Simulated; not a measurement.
Calculated with an electronic-structure code (gas phase, PBE0-D4/def2-TZVP geometries, no zero-point term in ΔE). CCSD(T)/CBS adds triple-zeta CCSD(T) − MP2 to the extrapolated MP2 energy (def2 sets, frozen cores). DFT in def2-TZVPP. B3LYP here is the variant with VWN-RPA as its local correlation; programs differ in this. def2 core potentials past Kr. For Nb outer-core shells are correlated without core-valence functions, which leaves a few kJ/mol of doubt a bond. One conformer a species, not always the lowest.

Consider the redistribution: `C[SiH2]C[SiH2]F` + `[O]=[Nb]([OH])([OH])[F]` → `C[SiH2]C[SiH2]O` + `[O]=[Nb]([OH])([F])[F]`.

Is it downhill or uphill in electronic energy at CCSD(T)/CBS, and by how much? (Estimate.)

The program gave: Uphill: ΔE = +17.7 kJ/mol.

What do these levels give: PBE0-D4, B3LYP-D4, ωB97X-V, PBE0, MP2/def2-TZVPP, CCSD/CBS(def2)? (An estimate is asked.)

The program gave: PBE0-D4 11.7, B3LYP-D4 13.8, ωB97X-V 11.7, PBE0 13.0, MP2/def2-TZVPP 16.4, CCSD/CBS(def2) 18.5 kJ/mol.

Largest T1 diagnostic among the species: 0.022, so the coupled-cluster value is less sure than usual.

Wall times of runs on species here: PBE0-D4/def2-TZVP vibrational analysis (3 runs), 53 s to 3.5 min each. They ran on 4 threads of AMD EPYC or Intel Xeon Platinum 8488C (where recorded). Some shared hosts; development build.
